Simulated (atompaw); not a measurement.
**How hard is this fermium PAW (atompaw) potential?**

| Item | Value |
| --- | --- |
| Element | Fm (Z = 100) |
| Generator | atompaw 4.2.0.5 |
| Type | PAW |
| Functional | PBE |
| Relativity | scalar-relativistic |
| Frozen core | [Xe] 4f14 5d10 |
| Valence charge | 22 |
| Reference configuration | 5f12 6s2 6p6 6d0 7s2 7p0 |
| Partial waves | 6s (bound); 7s (bound); 6p (bound); 7p (bound, empty); 6d (bound, empty); 6d channel at 0.5 Ry; 5f (bound); 5f channel at 0.4 Ry |
| Local potential | bessel scheme, radius 2.10 bohr |
| Core correction | smooth core density matched at 2.10 bohr |
| Augmentation charge | sinc compensation charge, radius 2.95 bohr; PAW radius 3.00 bohr; waves and projectors: bloechl |

The pseudo-atom Hamiltonian at the reference potential is diagonalised in spherical Bessel functions j_l(qr) that vanish at 20 bohr, with q² up to the cutoff. All-electron valence levels (Ry): 6s -4.4149, 7s -0.2974, 6p -1.8301, 7p -0.0610, 6d -0.0364, 5f -0.3653.

How do the lowest levels (Ry) of each channel move with the cutoff, and are there ghosts?

```
cutoff (Ry)     s #1     s #2     p #1     p #2     d #1    d #2     f #1  Σ f·Δε (mRy)
          8  -4.3517  -0.2877  -1.7558  -0.0536  -0.0319  0.0651  -0.1639        3008.0
         12  -4.4078  -0.2968  -1.8205  -0.0596  -0.0360  0.0642  -0.3047         799.3
         15  -4.4129  -0.2973  -1.8288  -0.0607  -0.0363  0.0641  -0.3398         317.8
         21  -4.4148  -0.2974  -1.8300  -0.0608  -0.0363  0.0641  -0.3581          87.0
         25  -4.4149  -0.2974  -1.8300  -0.0608  -0.0363  0.0641  -0.3631          26.6
         35  -4.4149  -0.2974  -1.8300  -0.0608  -0.0363  0.0641  -0.3651           1.4
         40  -4.4149  -0.2974  -1.8300  -0.0608  -0.0363  0.0641  -0.3652           0.5
         50  -4.4149  -0.2974  -1.8300  -0.0608  -0.0363  0.0641  -0.3653           0.1
        400  -4.4149  -0.2974  -1.8300  -0.0608  -0.0363  0.0641  -0.3653           0.0
```

Result: no extra level below or beside the all-electron valence levels (s, p, d, f tested); 10 mRy is reached at 30 Ry and 1 mRy at 40 Ry.

Time and hardware: the atompaw run behind this needed 30 s on one thread (processor not recorded).
